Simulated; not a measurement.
Species: Pm. Configuration: [Kr] 4d10 4f5 5s2 5p4 6s2 7s2 (not the ground configuration).

Method: scalar-relativistic Kohn-Sham, Wu-Cohen GGA, spin-polarised, spherical densities, finite nucleus; open shells are filled with parallel spins first (spin-orbit coupling, left out, can overturn this in heavy ions); Fermi nuclear charge, rms radius 4.962 fm; computed with a radial shooting solver on a logarithmic mesh with Libxc functionals.

Energy parts (hartree):
total: -10017.2443
kinetic: 10683.0810
electron-nucleus: -24325.5619
Hartree: 3852.5989
exchange-correlation: -227.3622

Orbitals (lengths in bohr, moments of r in powers of bohr; r(max) is where P^2 peaks):
1s up: occ. 1; eigenvalue (hartree) -1654.791; r(max) 0.01479
1s down: occ. 1; eigenvalue (hartree) -1654.786; r(max) 0.01479
2s up: occ. 1; eigenvalue (hartree) -269.5295; r(max) 0.08381
2s down: occ. 1; eigenvalue (hartree) -269.5259; r(max) 0.08381
2p up: occ. 3; eigenvalue (hartree) -240.8190; r(max) 0.06761
2p down: occ. 3; eigenvalue (hartree) -240.8143; r(max) 0.06761
3s up: occ. 1; eigenvalue (hartree) -59.22266; r(max) 0.2387
3s down: occ. 1; eigenvalue (hartree) -59.16308; r(max) 0.2386
3p up: occ. 3; eigenvalue (hartree) -50.20366; r(max) 0.2338
3p down: occ. 3; eigenvalue (hartree) -50.14403; r(max) 0.2337
3d up: occ. 5; eigenvalue (hartree) -37.81797; r(max) 0.1918
3d down: occ. 5; eigenvalue (hartree) -37.77084; r(max) 0.1917
4s up: occ. 1; eigenvalue (hartree) -12.28091; r(max) 0.5521
4s down: occ. 1; eigenvalue (hartree) -12.12730; r(max) 0.5519
4p up: occ. 3; eigenvalue (hartree) -9.32269; r(max) 0.5763
4p down: occ. 3; eigenvalue (hartree) -9.16820; r(max) 0.5760
4d up: occ. 5; eigenvalue (hartree) -5.14219; r(max) 0.6030
4d down: occ. 5; eigenvalue (hartree) -4.98539; r(max) 0.6024
5s up: occ. 1; eigenvalue (hartree) -2.13857; r(max) 1.276
5s down: occ. 1; eigenvalue (hartree) -1.98437; r(max) 1.281
5p up: occ. 3; eigenvalue (hartree) -1.39111; r(max) 1.431
5p down: occ. 1; eigenvalue (hartree) -1.25454; r(max) 1.444
4f up: occ. 5; eigenvalue (hartree) -0.69752; r(max) 0.6363
4f down: occ. 0; eigenvalue (hartree) -0.53965; r(max) 0.6355
6s up: occ. 1; eigenvalue (hartree) -0.37528; r(max) 3.052
6s down: occ. 1; eigenvalue (hartree) -0.35110; r(max) 3.152
7s up: occ. 1; eigenvalue (hartree) -0.07666; r(max) 7.382
7s down: occ. 1; eigenvalue (hartree) -0.07281; r(max) 7.652

The highest occupied level is 7s down at -1.981 eV. The configuration is held as typed, so some empty levels lie below it. Summed over all electrons, <r^2> = 198.6 bohr^2, which gives a Langevin (diamagnetic) susceptibility term of -157 x 10^-6 cm^3/mol. The electron density at the nucleus is 5.135e+05 e/bohr^3 (large components only). Spin moment in Bohr magnetons: 7.

The run behind this took 4.8 s of wall time on one thread (processor not recorded).
